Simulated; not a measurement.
Results of a calculation; reference values are marked as such.
Question: The mean radii <r> (bohr) of the occupied orbitals of an atom or ion are listed with their occupations. Level of theory: Dirac Kohn-Sham, PBE, spin-unpolarised, spherical densities, finite nucleus; Fermi nuclear charge, rms radius of each element as measured or else 0.836 A^(1/3) + 0.57 fm (a radial shooting solver on a logarithmic mesh with Libxc functionals).

orbital     occ.      <r>
1s1/2          2  0.01505
2s1/2          2  0.06253
2p1/2          2  0.05103
2p3/2          4  0.06045
3s1/2          2   0.1626
3p1/2          2   0.1532
3p3/2          4   0.1703
3d3/2          4   0.1475
3d5/2          6   0.1526
4s1/2          2   0.3565
4p1/2          2   0.3563
4p3/2          4   0.3915
4d3/2          4   0.3924
4d5/2          6   0.4034
4f5/2          6   0.4044
4f7/2          8   0.4102
5s1/2          2   0.7698
5p1/2          2   0.8115
5p3/2          4   0.8954
5d3/2          4    1.057
5d5/2          6    1.091
6s1/2          2    1.841
6p1/2    1.66667    2.150
6p3/2    3.33333    2.436

Name the element and its charge. Open shells, if any, are shared by 2j + 1.

Answer: Z = 86, radon, charge +1: Rn+ in [Hg] 6p5. The 1s radius gives Z: for a bare nucleus <r> = (2 gamma + 1)/(2Z) with gamma = sqrt(1 - (Z/c)^2), 0.01487 bohr for Z = 86, and screening makes it slightly larger (0.01505 here). The occupations add up to 85, and the charge is Z minus that.

Timing: the run behind this took 0.22 s on one thread (processor not recorded).
